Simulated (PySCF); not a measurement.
Method: PBE0-D3(BJ)/def2-TZVP in PySCF. All species are isolated molecules in the gas phase. 

Reference species (SMILES): `[SiH3]/C=C/C` (neutral, multiplicity 1).

```yaml
HOMO–LUMO gap: 7.36 eV
HOMO: -7.54 eV
dipole_moment: 1.40 D
```

Changed species: `CC(=[SiH2])C`.

**Question.** What does the change do to the HOMO–LUMO gap, HOMO and dipole moment?

**Answer.** the HOMO–LUMO gap falls by 2.46 eV, to 4.90 eV; the HOMO rises by 1.68 eV, to -5.86 eV; the dipole moment falls by 1.23 D, to 0.17 D.
